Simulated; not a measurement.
Final energies of PtH2 in kcal/mol relative to the state "singlet", each level at its own relaxed geometry (unnamed code in def2-TZVP with def2 ECPs; no orbitals frozen; open shells unrestricted; singlets restricted at PBE, restricted at r2SCAN, restricted at B3LYP (VWN5), restricted at PBE0, restricted at CCSD(T)). Multiplicity 5 is not shown (unconverged, doubtful, dissociated or too high). A few starts can't show that the lowest structure is among them.

The multiplicity alone is fixed; the levels may sit in different spatial states of the open shells.

CCSD(T) started from a stationary point reached with PBE0/def2-TZVP with def2 ECPs, and so inherits that basin.

The structure taken as zero, at CCSD(T)/def2-TZVP with def2 ECPs:

```xyz
3

Pt    -0.0116     0.0159    -0.7374
H      1.0322     0.0202     0.3532
H     -1.0206    -0.0362     0.3842
```
Charge 0, spin multiplicity 1.

| state | ends at CCSD(T) as | PBE | r2SCAN | B3LYP (VWN5) | PBE0 | CCSD(T) |
|---|---|---|---|---|---|---|
| singlet | bonds of the start, bent, 86° (C2v) | 0.0 | 0.0 | 0.0 | 0.0 | 0.0 |
| triplet | bonds of the start, bent, 131° (C2v) | 43.3 | 40.0 | 39.9 | 39.8 | 42.0 |

Frozen orbitals beyond the core potentials: 0. Spin–orbit coupling is left out, which matters for heavy atoms.
